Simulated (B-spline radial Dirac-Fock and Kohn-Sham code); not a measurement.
## Fr⁵⁺: photoemission with 85.6 eV photons

System: francium as Fr⁵⁺, [Xe] 4f14 5d10 6s2 6p2.

Input of the calculation (task.json; shells as n, l, electrons):

```json
{"items": [{
  "Z": 87,
  "q": 5,
  "cfg": [[1, 0, 2], [2, 0, 2], [2, 1, 6], [3, 0, 2], [3, 1, 6], [3, 2, 10], [4, 0, 2], [4, 1, 6], [4, 2, 10], [4, 3, 14], [5, 0, 2], [5, 1, 6], [5, 2, 10], [6, 0, 2], [6, 1, 2]],
  "A": 223,
  "rrms": 5.6951,
  "do": ["binding", "quiet", "photo", "scan"],
  "hv": [44.3, 52.9, 85.6, 92.6, 114.0, 130.0, 492.0, 625.0, 651.0, 1400.0, 1560.0, 1670.0, 2330.0, 2570.0, 2890.0, 3350.0, 5430.0, 5890.0, 14900.0, 20000.0, 40100.0, 48200.0, 78400.0, 91200.0]
}]}
```

Run with: `python xray_run.py task.json out`

The computed values come from a B-spline atomic structure program: the independent-particle Dirac-Slater model, thresholds from Dirac-Fock. The asymmetry parameter β is from the dipole term alone. Kinetic energies are from the vacuum level. Open shells are spread statistically over j, without multiplet splitting.

The last column is dσ/dΩ = σ/(4π) · [1 + β P₂(cos θ)] at θ = 0° from the polarisation vector of linearly polarised light.

```
subshell  electrons  binding (eV)  kinetic (eV)  σ (kb)     β  dσ/dΩ (kb/sr)
      6s          2         82.37          3.23    65.4  0.01           5.26
   6p1/2       0.67         67.77         17.83    88.9  1.49           17.7
   6p3/2       1.33         61.31         24.29     100  0.32           10.5
```

Branching ratios of the spin-orbit partners (statistical value in brackets): 6p 1.13 (2.00).

At such low photon energies correlation between channels can change these cross sections by tens of per cent.

Run: 11 s of CPU time on 1 thread of Neoverse-N1 (shared host), peak memory 0.43 GiB.
